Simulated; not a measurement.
Gas-phase electronic energies from the program, PBE0-D4/def2-TZVP geometries. CCSD(T)/CBS adds triple-zeta CCSD(T) − MP2 to the extrapolated MP2 energy (def2 sets, frozen cores). Functionals use def2-TZVPP. B3LYP here is the variant with VWN-RPA as its local correlation; programs differ in this. HSE06 is defined as in plane-wave codes. One conformer a species, not always the lowest.

`OC([SiH3])S` + `NN[SiH3]` → `NN([SiH3])[SiH3]` + `OCS`  (ligand exchange at the Si–C bond)

```csv
level,ΔE (kcal/mol),difference from CCSD(T)/CBS
LDA (SPW92),-13.9,3.6
PBE-D4,-14.6,2.9
revPBE-D4,-15.1,2.4
r2SCAN-D4,-16.5,1.0
B97M-V,-17.7,-0.2
PBE0-D4,-15.7,1.8
r2SCANh-D4,-16.7,0.8
r2SCAN0-D4,-17.0,0.5
HSE06-D4,-15.7,1.8
BHLYP-D4,-18.6,-1.1
CAM-B3LYP-D4,-17.5,0.0
ωB97X-V,-16.8,0.7
ωB97M-V,-16.8,0.7
PBE-QIDH,-17.2,0.3
PBE,-14.4,3.1
revPBE,-14.4,3.1
r2SCAN,-16.4,1.1
PBE0,-15.5,2.0
B3LYP,-16.8,0.7
r2SCANh,-16.6,0.9
r2SCAN0,-16.9,0.6
HSE06,-15.5,2.0
BHLYP,-18.2,-0.7
CAM-B3LYP,-17.2,0.3
LC-ωPBE,-15.9,1.6
RPA@PBE/def2-TZVPP,-18.2,-0.7
HF/def2-SVP,-19.9,-2.4
MP2/def2-SVP,-18.7,-1.2
CCSD/def2-SVP,-18.5,-1.0
CCSD(T)/def2-SVP,-18.4,-0.9
MP2/def2-TZVPP,-18.4,-0.9
SCS-MP2/def2-TZVPP,-18.9,-1.4
CCSD/def2-TZVPP,-18.3,-0.8
CCSD(T)/def2-TZVPP,-18.0,-0.5
HF/def2-QZVPP,-20.5,-3.0
MP2/def2-QZVPP,-18.2,-0.7
SCS-MP2/def2-QZVPP,-18.7,-1.2
HF/CBS(def2),-20.5,-3.0
MP2/CBS(def2),-17.9,-0.4
CCSD/CBS(def2),-17.8,-0.3
CCSD(T)/CBS,-17.5,0
```

Largest T1 diagnostic among the species: 0.012.

In def2-TZVPP, CCSD(T) changes the Hartree–Fock value by +2.3 kcal/mol (the triples alone add +0.3 kcal/mol) and MP2 changes it by +1.9 kcal/mol. From BLYP to BHLYP (50 % exact exchange), in def2-TZVPP and without D4, ΔE moves by −2.2 kcal/mol.

CCSD(T)/CBS has its own doubt, a few kJ/mol and more with outer-core shells, so smaller differences from it don't rank the levels.

Wall times of runs on species here (7 to 12 atoms): revPBE-D4/def2-TZVPP single point (4 runs), 0.95 to 3 s each; BHLYP-D4/def2-TZVPP single point (4 runs), 1.3 to 4.4 s each; B3LYP-D4/def2-TZVPP single point (4 runs), 1.6 to 7 s each; r2SCANh-D4/def2-TZVPP single point (4 runs), 1.9 to 8 s each; MP2/def2-QZVPP single point (4 runs), 7.5 to 29 s each; PBE0-D4/def2-TZVP vibrational analysis (4 runs), 35 s to 3.2 min each. They ran on 2 to 4 threads of various Arm Neoverse and Intel Xeon processors (where recorded). Some hosts were shared with other jobs. The program was a development build.
